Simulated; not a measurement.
The numbers below are computed, except where a source is named.
All-electron atom: Bk25+ in [Xe] 4f14 5d4.

Code: a radial shooting solver on a logarithmic mesh with Libxc functionals. Model: scalar-relativistic Kohn-Sham, r2SCAN, spin-polarised, spherical densities, finite nucleus; open shells are filled with parallel spins first (spin-orbit coupling, left out, can overturn this in heavy ions); meta-GGA in the generalised Kohn-Sham scheme; Fermi nuclear charge, rms radius 5.82 fm (estimated from 0.836 A^(1/3) + 0.57 fm).

Energy parts (Ry):
part                        energy
total                  -63628.4905
kinetic                 76622.3355
electron-nucleus      -159262.0271
Hartree                 20000.7480
exchange-correlation     -989.5469

Orbitals (lengths in bohr, moments of r in powers of bohr):
| orbital | occ. | eigenvalue (Ry) | <1/r> |
|---|---|---|---|
| 1s up | 1 | -9763.944 | 135.3 |
| 1s down | 1 | -9763.945 | 135.3 |
| 2s up | 1 | -1904.731 | 31.95 |
| 2s down | 1 | -1904.589 | 31.95 |
| 2p up | 3 | -1560.503 | 25.86 |
| 2p down | 3 | -1560.382 | 25.86 |
| 3s up | 1 | -524.7481 | 11.73 |
| 3s down | 1 | -524.7181 | 11.73 |
| 3p up | 3 | -430.0385 | 10.04 |
| 3p down | 3 | -429.9991 | 10.04 |
| 3d up | 5 | -354.2971 | 9.243 |
| 3d down | 5 | -354.2048 | 9.242 |
| 4s up | 1 | -171.7434 | 5.151 |
| 4s down | 1 | -171.6375 | 5.147 |
| 4p up | 3 | -140.6099 | 4.481 |
| 4p down | 3 | -140.5252 | 4.478 |
| 4d up | 5 | -111.5116 | 4.052 |
| 4d down | 5 | -111.3985 | 4.051 |
| 4f up | 7 | -81.70640 | 3.722 |
| 4f down | 7 | -81.57658 | 3.725 |
| 5s up | 1 | -71.73916 | 2.450 |
| 5s down | 1 | -71.20431 | 2.466 |
| 5p up | 3 | -61.09076 | 2.162 |
| 5p down | 3 | -60.45957 | 2.172 |
| 5d up | 4 | -50.12322 | 1.929 |
| 5d down | 0 | -49.43244 | 1.937 |

The highest occupied level is 5d up at -681.96 eV. Summed over all electrons, <r^2> = 9.750 bohr^2, which gives a Langevin (diamagnetic) susceptibility term of -7.72 x 10^-6 cm^3/mol. For comparison, the ionisation energy in NIST's Atomic Spectra Database is 700 eV (theoretical). In exact Kohn-Sham theory the highest level is minus the ionisation energy, but local and semilocal functionals leave it too shallow, through self-interaction and a potential that decays too fast; potentials with the right tail come closer. The spin density at the nucleus is -157.7 e/bohr^3 (1s -2.5, 2s -62.3, 3s 20.5, 4s 89.1, 5s -202.6).

Cost: the run behind this took 0.3 s (wall time) on one thread (processor not recorded).
